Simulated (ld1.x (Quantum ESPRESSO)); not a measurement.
## titanium: ultrasoft pseudisation with LDA (PZ), fully relativistic reference atom.

ld1.x (Quantum ESPRESSO) 7.5 was run on this input:

```
&input
   title='Ti', zed=22., rel=2, dft='PZ', iswitch=3,
   config='[Ar] 3d2 4s2 4p0', rel_dist='average',
   nld=5, rlderiv=2.00, eminld=-7.0, emaxld=5.0, deld=0.02
 /
 &inputp
   pseudotype=3, tm=.true., lloc=-2, rcloc=1.10,
   nlcc=.true., new_core_ps=.true., rcore=1.10,
   which_augfun='PSQ', rmatch_augfun=0.90,
   file_pseudopw='Ti.UPF', file_wfcaegen='ae.wfc', file_wfcncgen='nc.wfc', file_beta='beta', file_chi='chi', file_wfcusgen='us.wfc'
 /
6
3S  1  0   2.00   0.00  1.55  1.70  0.0
4S  2  0   2.00   0.00  1.55  1.70  0.0
3P  2  1   6.00   0.00  1.50  1.85  0.0
4P  3  1   0.00   0.00  1.50  1.85  0.0
3D  3  2   2.00   0.00  1.15  1.25  0.0
3D  3  2   0.00   0.70  1.15  1.25  0.0
 &test
   configts(1)='3s2 3p6 3d2 4s2 4p0'
 /
```

Command:

```bash
ld1.x < Ti.in > Ti.out
```

The program printed (shortened: banner, matrices, multipoles, cross overlaps and the repeated all-electron block are left out):

```
[... start of the log left out ...]
      Integrated core pseudo-charge :   0.20

     Fully relativistic calculation: |psi|^2

     Wfc 3S LC norm =  0.99977688 SC norm =  0.00022272 missing  0.00000040

     Wfc 4S LC norm =  0.99997677 SC norm =  0.00002069 missing  0.00000254

     Wfc 3P LC norm =  0.99980827 SC norm =  0.00019146 missing  0.00000027

     Wfc 3P LC norm =  0.99981065 SC norm =  0.00018820 missing  0.00000115

     Wfc 4P LC norm =  0.99998749 SC norm =  0.00001098 missing  0.00000153

     Wfc 4P LC norm =  0.99998766 SC norm =  0.00000897 missing  0.00000337

     Wfc 3D LC norm =  0.99990114 SC norm =  0.00009877 missing  0.00000009

     Wfc 3D LC norm =  0.99990169 SC norm =  0.00009227 missing  0.00000603
      Wfc-us  3S rcutus= 1.706  Estimated cut-off energy=    18.68 Ry
      Wfc-us  4S rcutus= 1.706  Estimated cut-off energy=    38.35 Ry
      Wfc-us  3P rcutus= 1.839  Estimated cut-off energy=    25.03 Ry
      Wfc-us  3P rcutus= 1.839  Estimated cut-off energy=    24.99 Ry
      Wfc-us  4P rcutus= 1.839  Estimated cut-off energy=    47.15 Ry
      Wfc-us  4P rcutus= 1.839  Estimated cut-off energy=    47.03 Ry
      Wfc-us  3D rcutus= 1.264  Estimated cut-off energy=    70.45 Ry
      Wfc-us  3D rcutus= 1.264  Estimated cut-off energy=    70.44 Ry
      Wfc-us  3D rcutus= 1.264  Estimated cut-off energy=    74.19 Ry
      Wfc-us  3D rcutus= 1.264  Estimated cut-off energy=    74.14 Ry

 %%%%%%%%%%%%%%%%%%%%%%%%%%%%%%%%%%%%%%%%%%%%%%%%%%%%%%%%%%%%%%%%%%%%%%%%%%%%%%
     Error in routine find_q (1):
     problem finding q
 %%%%%%%%%%%%%%%%%%%%%%%%%%%%%%%%%%%%%%%%%%%%%%%%%%%%%%%%%%%%%%%%%%%%%%%%%%%%%%

     stopping ...
```

The run stopped because no Bessel wave vectors were found that match the logarithmic derivative at the chosen radius.

The run took about 0.2 s on one core of a shared server CPU.
